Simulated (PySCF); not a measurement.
Labels have come off several samples. The candidates:

A. SMILES C(C(OC=C)=C)(C)(C)C
B. `c1c(O)cc2c(c1)onc2`
C. `C[Si@H]1CC[P@H](=O)CC1`

Spectrum 1. ¹H NMR (400 MHz, computed): δ 7.02 (m, 1H), 4.21 (m, 1H), 2.36 (m, 2H), 1.86 (m, 2H), 1.10 (m, 2H), 0.71 (m, 2H), -0.04 (d, 3H). ¹³C{¹H} NMR (computed): δ 29.7 (CH2), 8.2 (CH2), -4.7 (CH3).

Spectrum 2. ¹H NMR (400 MHz, computed): δ 8.56 (m, 1H), 7.87 (d, 1H), 7.45 (d, 1H), 7.03 (s, 1H), 4.39 (br s, 1H). ¹³C{¹H} NMR (computed): δ 165.5 (C), 159.9 (C), 148.6 (CH), 129.9 (C), 122.1 (CH), 116.2 (CH), 106.7 (CH).

Spectrum 3. ¹H NMR (400 MHz, computed): δ 6.69 (m, 1H), 4.95 (m, 1H), 4.58 (m, 1H), 4.37 (m, 1H), 4.23 (m, 1H), 1.17 (s, 9H). ¹³C{¹H} NMR (computed): δ 179.7 (C), 155.5 (CH), 98.5 (CH2), 87.7 (CH2), 39.0 (C), 29.6 (CH3).

PySCF 2.14.0 with density-fitted response routines calculation with NMR shieldings at PBE0/pcSseg-1/GIAO and structure optimised with GFN2-xTB; rapidly exchanging positions averaged, one computed conformer, gas phase, non-relativistic.

Chemical shifts δ = σref − σ; ¹H and ¹³C against TMS, all at this level. Splittings of carbon signals by F and P are missing where no couplings were computed. Where no couplings were computed, multiplicities follow the n + 1 count of equivalent neighbours, and m marks all less simple cases (inequivalent or close neighbours, rings, F or P nearby). Shifts are as computed. Against solution values, carbons near 30 ppm lie about +3 ppm off and those near 130 ppm about +5 ppm. Of 1211 compounds with measured shifts, 218 miss one by over three times the rms of a fit or turn the order of signals round; such compounds aren't used in these exercises. OH and NH positions are gas-phase values without hydrogen bonding to other molecules.

Problem. Match each spectrum to its structure.

Solution. 1–C, 2–B, 3–A.

- Spectrum 1 (C): 3 ¹³C signals; δC 8.2 is an sp3 CH2 bonded to Si; δC -4.7 is a methyl carbon bonded to Si.
- Spectrum 2 (B): 7 ¹³C signals; δC 159.9 is an aromatic carbon bearing oxygen; δC 148.6 is an aromatic CH next to a ring nitrogen.
- Spectrum 3 (A): 6 ¹³C signals; δC 179.7 is an alkene carbon bearing oxygen; δC 155.5 is an alkene carbon bearing oxygen.

Cost: 3 timed runs behind this (PBE0/pcSseg-1 NMR shielding; inputs of 15 to 23 atoms) needed 30 to 48 s of wall time each, on one thread of various AMD EPYC, Arm Neoverse and Intel Xeon processors. The hosts were shared with other jobs, which can slow a run.
